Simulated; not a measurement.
`CB(F)[SiH3]`, charge 0, multiplicity 1.

**Question.** Give a relaxed structure at PBE0-D4/def2-TZVP (the Gaussian-basis code of the program). (An estimate is asked.)

**Answer.** The program gave:
Cartesian coordinates in Å:
```
C 0.6473 1.3334 0.6023
B -0.1438 -0.0045 0.6883
F -0.6099 -0.4015 1.8711
Si -0.5343 -1.2365 -0.8971
H 0.1665 2.0060 -0.1176
H 0.7457 1.8474 1.5606
H 1.6470 1.1481 0.1918
H 0.0870 -2.5730 -0.6755
H -0.0025 -0.6828 -2.1729
H -2.0029 -1.4366 -1.0510
```
Point group Cs.
This is one stationary point; other conformers may exist.

Wall-clock times of runs on this molecule (10 atoms): PBE0-D4/def2-TZVP relaxation, 29 s; PBE0-D4/def2-TZVP vibrational analysis, 2.4 min. They ran on 2 threads (processor not recorded). The program was a development build.
